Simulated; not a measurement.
Ge(OH)2Cl2 (GeCl2O2H2). Total charge 0; singlet. Geometry relaxed at PBE0-D4/def2-SVP.

Cartesian coordinates in Å:
```
Ge 0.0511 0.0018 0.1092
O -1.2866 0.9721 -0.4458
H -1.3781 1.7987 0.0427
O 0.4931 -1.0003 -1.2472
H 0.9378 -1.8142 -0.9825
Cl -0.4746 -1.2276 1.7821
Cl 1.6572 1.2695 0.7416
```

Problem. Estimate the harmonic wavenumbers at RKS PBE0-D4/def2-SVP (unscaled). Is this a minimum?

Solution. 99, 147, 168, 200, 205, 242, 256, 422, 452, 751, 777, 901, 931, 3900, 3900 cm⁻¹. Yes, no mode is imaginary beyond noise. Zero-point energy 79.9 kJ/mol. Run time 48 s (4 threads of Arm Neoverse V1 on a shared host).
